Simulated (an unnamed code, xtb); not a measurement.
One start, two levels: C2H9FSi2 (intended: SMILES CC[SiH2][SiH2]F), every atom displaced at random, sigma 0.10 A.

```xyz
14

C      0.2510    -1.5341     1.5692
C      0.7447    -0.7349     0.3646
Si    -0.7644     0.5216    -0.1843
Si    -0.2538     1.8132    -1.9033
F      1.2803     2.4970    -1.4029
H     -0.6905    -2.1417     1.3859
H      0.2259    -0.8238     2.4876
H      1.1500    -2.3216     1.8198
H      1.4762    -0.0920     0.6220
H      0.7596    -1.4441    -0.3046
H     -1.0721     1.2793     1.1053
H     -2.0158    -0.3186    -0.1911
H     -1.2598     2.6846    -2.1982
H      0.1687     0.6150    -3.1700
```
Charge 0, spin multiplicity 1.

With GFN2-xTB (xtb) the first stationary point (minimum) lies 54.2 kcal/mol below the start; the intended bonds are there; point group C1.

Question: What does PBE0/def2-TZVP, restricted as run in the unnamed code give from the same start?

Answer: The same connectivity: the first stationary point (minimum) lies 60.9 kcal/mol below the start; the intended bonds are there; point group C1.
Bonds (Å): C1–C2 1.527, C1–H6 1.093, C1–H7 1.093, C1–H8 1.093, C2–Si3 1.883, C2–H9 1.095, C2–H10 1.095, Si3–Si4 2.346, Si3–H11 1.491, Si3–H12 1.493, Si4–F5 1.611, Si4–H13 1.487, Si4–H14 1.489; angles (°): C2–C1–H6 111.4, C2–C1–H7 111.4, C2–C1–H8 111.3, H6–C1–H7 107.4, H6–C1–H8 107.5, H7–C1–H8 107.5, C1–C2–Si3 113.6, C1–C2–H9 110.5, C1–C2–H10 110.4, Si3–C2–H9 107.9, Si3–C2–H10 108.1, H9–C2–H10 106.0, C2–Si3–Si4 112.7, C2–Si3–H11 110.3 (the first ones only).  Bonds are judged by distance (1.2 times the sum of covalent radii, 1.32 for bridging hydrogen, 1.5 where pieces are held stiffly; atoms across a flat four-ring of two O, N, S or halogen bridges, and doubly bridged s-block atoms, are not joined).
